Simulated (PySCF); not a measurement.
**Deuteron quadrupole couplings in `CC(C)(C)S[Si@](C)(Cl)[Si](C)(Cl)Cl`**

C6H15Cl3SSi2.
Structure used (PBE0-D3(BJ)/def2-SVP), in Å, numbered top down from 1:
```
atom  x, y, z in Å
C1    -2.5597    1.1505   -1.3195
C2    -1.8735    0.5315   -0.1057
C3    -2.2195    1.2995    1.1644
C4    -2.2387   -0.9399    0.0243
S5    -0.0436    0.7589   -0.4387
Si6    1.0380   -0.7319    0.6338
C7     0.9748   -2.4686   -0.0510
Cl8    0.4772   -0.8334    2.6448
Si9    3.2103    0.1431    0.5216
C10    3.5703    1.1215   -1.0177
Cl11   4.5290   -1.4673    0.6106
Cl12   3.5393    1.3275    2.1842
H13   -2.3126    0.6029   -2.2411
H14   -2.2648    2.2022   -1.4527
H15   -3.6524    1.1189   -1.1787
H16   -3.3039    1.2300    1.3557
H17   -1.6868    0.8903    2.0340
H18   -1.9538    2.3620    1.0674
H19   -1.7801   -1.3910    0.9170
H20   -3.3315   -1.0337    0.1354
H21   -1.9354   -1.5110   -0.8653
H22    0.0089   -2.9562    0.1415
H23    1.7734   -3.0642    0.4179
H24    1.1493   -2.4405   -1.1374
H25    4.5871    1.5407   -0.9826
H26    2.8449    1.9442   -1.1119
H27    3.4829    0.4722   -1.9023
```

Level: PBE0/pcSseg-1 (PySCF, non-relativistic); Q(2H) = 0.00286 b; rigid geometry, the same for H and D, with no vibrational averaging.

Q: Tabulate Vzz, the asymmetry η and χzz = 234.96 MHz × Q × Vzz for every hydrogen position.

A: 
```tsv
atom	bonded to	bond length (Å)	Vzz (au)	η	χzz (kHz)
H13	C1	1.100	0.2908	0.03	195
H14	C1	1.100	0.2899	0.03	195
H15	C1	1.102	0.2889	0.03	194
H16	C3	1.103	0.2876	0.03	193
H17	C3	1.099	0.2882	0.04	194
H18	C3	1.100	0.2919	0.03	196
H19	C4	1.100	0.2862	0.02	192
H20	C4	1.102	0.2882	0.03	194
H21	C4	1.100	0.2914	0.02	196
H22	C7	1.099	0.3000	0.01	202
H23	C7	1.101	0.2927	0.01	197
H24	C7	1.101	0.2960	0.02	199
H25	C10	1.100	0.2965	0.00	199
H26	C10	1.101	0.2929	0.01	197
H27	C10	1.101	0.2955	0.01	199
```

Q: A static deuteron (I = 1) shows a doublet split by (3/2)χ, (3/4)χ(1 + η) and (3/4)χ(1 − η) with the field along z, y and x of the gradient. What are these for H17?

A: With |χ| = 193.7 kHz and η = 0.036: 291, 150 and 140 kHz, to first order and without motion.

Isolated species at its PBE0-D3(BJ)/def2-SVP geometry (one conformer only). With a basis this small, the couplings can be 20 % off.

Cost: the PBE0/pcSseg-1 NMR shielding run behind this (27 atoms in its input) needed 90 s of wall time on 2 threads of Intel Xeon Platinum 8488C, with a peak memory of 2.5 GiB. The host was shared, so the time is rough.
